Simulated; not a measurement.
Someone meant to run R2SCAN/def2-SV(P) on F₆W, triplet, at a GFN2-xTB geometry (such geometries of metal compounds can be far from the true shape) (the triplet is an excited state: d⁰ WF₆ has a closed-shell singlet ground state) (core potentials on W).

Here is a job for the program.
Input:
```yaml
crystal:
  periodic: [false, false, false]
  atoms:
    - {symbol: W, position_ang: [-0.00000000, 0.00000000, -0.00000000]}
    - {symbol: F, position_ang: [1.07802634, -0.71487218, -1.53249694]}
    - {symbol: F, position_ang: [-1.07802634, 0.71487218, 1.53249694]}
    - {symbol: F, position_ang: [-1.14074725, 0.76591483, -1.15973268]}
    - {symbol: F, position_ang: [-0.80247594, -1.79471434, -0.39593272]}
    - {symbol: F, position_ang: [0.80247594, 1.79471434, 0.39593272]}
    - {symbol: F, position_ang: [1.14074725, -0.76591483, 1.15973268]}
basis:
  gaussian:
    orbitals: def2-SV_P_.json
hamiltonian:
  xc: r2scan
magnetization: {spin_polarized: true, initial_magnetization: 2}
kpoints:
  mp_grid: {grid: [1, 1, 1]}
```
The basis file holds def2-SV(P) in the JSON format of the Basis Set Exchange.

Output, abridged:

```
Error: invalid value for `basis.gaussian`: such a run doesn't read kpoints; remove what it names
```

### Question
Diagnose this run.

### Answer
A plane-wave key was typed in a Gaussian-basis run. The program stops before any SCF cycle: `Error: invalid value for 'basis.gaussian': such a run doesn't read kpoints; remove what it names`. Mend: drop it.
```diff
 magnetization: {spin_polarized: true, initial_magnetization: 2}
-kpoints:
-  mp_grid: {grid: [1, 1, 1]}
```
The mended run converges to -665.54162 Eh.
